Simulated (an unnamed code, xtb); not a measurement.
One start, two levels: [ZrF3]+ (intended: SMILES [F][Zr+]([F])[F]), all coordinates scaled by 0.88.

```xyz
4

Zr    -0.3672     0.1991     0.1799
F      0.1208     0.9423    -1.1677
F      0.8784     0.2020     1.2100
F     -0.6322    -1.3435    -0.2223
```
Charge +1, spin multiplicity 1.

With GFN2-xTB (xtb) the first stationary point (minimum) lies 2.36 eV below the start; the intended bonds are there; point group C3v.

### Question
What does PBE0/def2-TZVP with def2 ECPs, restricted in the unnamed code give from the same start?

### Answer
The same connectivity: the first stationary point (minimum) lies 3.96 eV below the start; the intended bonds are there; point group C3v.
Distances (Å): Zr1–F2 1.836, Zr1–F3 1.836, Zr1–F4 1.836; angles (°): F2–Zr1–F3 110.0, F2–Zr1–F4 110.0, F3–Zr1–F4 110.0.  Bonds are judged by distance (1.2 times the sum of covalent radii, 1.32 for bridging hydrogen, 1.5 where pieces are held stiffly; atoms across a flat four-ring of two O, N, S or halogen bridges, and doubly bridged s-block atoms, are not joined).
